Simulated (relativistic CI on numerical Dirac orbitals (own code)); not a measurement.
## Level scheme of Hs XLIII

These numbers are calculated, not measured: Dirac-Coulomb-Breit CI, separate exchange-only KLI orbitals for each configuration, a model potential for QED, unscaled Slater integrals (own radial code, finite nucleus).

Configuration list (outside the closed core [Kr] 4d10): 4f14 5s2 5p4, 4f14 5s 5p5, 4f14 5s2 5p3 5d, 4f14 5p6, 4f14 5s2 5p3 5f, 4f14 5s 5p4 5d, 4f14 5s2 5p3 5g, 4f14 5s 5p4 5f, 4f14 5s2 5p2 5d 5f, 4f14 5s 5p4 5g, 4f14 5s2 5p3 6s, 4f13 5s2 5p5, 4f14 5p5 5d, 4f14 5s 5p3 5d2, 4f14 5s2 5p3 6p, 4f14 5p5 5f, 4f14 5s2 5p2 5f 6s, 4f14 5p5 6s, 4f14 5s 5p3 5d 6s, 4f14 5s2 5p3 6d, 4f14 5s 5p4 6s, 4f13 5s2 5p4 5d, 4f14 5s2 5p2 5d2, 4f14 5s2 5p 5d3, 4f14 5s2 5p 5d2 5f, 4f14 5s 5p2 5d3, 4f14 5s2 5p 5d2 5g, 4f14 5s 5p2 5d2 5f, 4f14 5p4 5d2, 4f14 5p3 5d3, 4f14 5p3 5d2 5f, 4f14 5p3 5d2 5g, 4f14 5s2 5p2 6s2, 4f14 5s2 5p 5d 6s2, 4f14 5s2 5p 5f 6s2, 4f14 5s 5p2 5d 6s2, 4f14 5s2 5p 5g 6s2, 4f14 5s 5p2 5f 6s2. Double excitations out of closed p, d and f shells are left out; levels of such configurations are missing from the list, as are those of other unlisted configurations, and high levels can miss mixing partners. These lack a partner that the ground configuration has and come out too high: 4f13 5s2 5p4 5d, 4f14 5s 5p4 5g, 4f14 5s2 5p3 6s, 4f14 5s2 5p3 6p, 4f14 5s2 5p3 6d.

The lowest level is 4f14 5s2 5p4 3P_2, with 68 % of that term; Hund's rules for 4f14 5s2 5p4 give 3P with J = 2, in agreement.

```tsv
No.	Configuration	Term	J	E (eV)	%	Next component (%)	Lifetime (s)
1	4f14 5s2 5p4	3P	2	0.000	68	32 1D	
2	4f14 5s2 5p4	1S	0	7.748	65	35 3P	1.37e-01
3	5p3(2P°) 5d	3D°	2	153.933	32	30 3F°	3.28e-11
4	5p3(2P°) 5d	3P°	0	156.203	64	25 5D°	7.67e+00
5	5p3(2P°) 5d	3D°	1	157.206	34	28 3P°	1.30e-11
6	5p3(2P°) 5d	3F°	3	157.343	28	21 3G°	1.99e-10
7	5p3(2P°) 5d	3F°	4	189.926	51	24 5D°	4.46e-06
8	5p3(2D°) 5d	3D°	2	194.019	34	29 3P°	2.30e-12
9	5p3(2P°) 5d	3D°	3	203.134	44	20 1F°	7.56e-13
10	4f14 5s2 5p4	3P	1	203.925	99		1.01e-08
11	5p3(4S°) 5d	3D°	1	206.065	34	29 3P°	1.24e-12
12	4f14 5s2 5p4	1D	2	207.413	67	32 3P	1.35e-08
13	4f14 5s 5p5	3P°	2	310.250	94	3 4f14 5s2 5p3 5d 3P°	6.31e-13
14	5p2(1S) 5d2(3F)	3F	2	311.913	40	22 5G	1.07e-11
15	5p2(3P) 5d2(1S)	3P	0	320.062	59	26 5D	8.28e-12
16	4f14 5s 5p5	1P°	1	321.214	56	34 3P°	3.16e-13
17	5p2(1S) 5d2(3F)	3F	3	351.583	32	21 5G	1.69e-12
18	5p3(2D°) 5d	3F°	2	353.973	44	29 5D°	5.99e-11
19	5p3(4S°) 5d	5D°	1	354.024	43	43 3D°	3.54e-12
20	5p2(1S) 5d2(1G)	1G	4	354.543	24	21 3F	2.37e-12
21	5p3(4S°) 5d	5D°	0	354.801	54	25 1S°	1.60e-11
22	5p2(1S) 5d2(3P)	3P	2	354.983	22	19 3F	1.46e-12
23	5p2(1S) 5d2(3P)	3P	1	356.812	37	32 5D	1.29e-12
24	5p3(2D°) 5d	3G°	3	357.217	34	29 3F°	1.22e-11
25	5p3(2D°) 5d	3G°	4	360.279	50	37 1G°	3.03e-08
26	5p3(2P°) 5d	3F°	2	365.311	66	22 1D°	2.49e-12
27	5p3(2D°) 5d	3D°	3	371.358	39	24 1F°	1.71e-13
28	5p3(2D°) 5d	3P°	2	372.174	32	31 3D°	1.58e-13
29	5p3(2D°) 5d	3P°	1	373.131	38	35 3S°	1.35e-13
30	5p3(2P°) 5d	3D°	1	379.703	46	35 1P°	1.56e-13
```

Energies count from the lowest computed level; ° marks odd parity; lifetimes are radiative, by E1, M1, E2, M2, E3 decay to levels of this space only. Percentages are summed over parent terms; the parents shown are those of the largest component, closed shells are left out there.

The mean weight of the leading LS term, summed over parents, in these 30 levels is 48 %, and that of the leading jj configuration (from the same eigenvectors) 97 %, so jj coupling describes them better and the LS labels are nominal.

At this charge energies of transitions that change n are usually good to better than 1 %, and those within a shell (Δn = 0) to a few per cent.

LS names give the leading component of a level, which can be under half, so a name can repeat, a term be missing and a line seem to break the LS rules.

The run behind this needed 22 s on one thread of Intel Xeon Platinum 8375C (Ice Lake). The host was shared with other jobs.
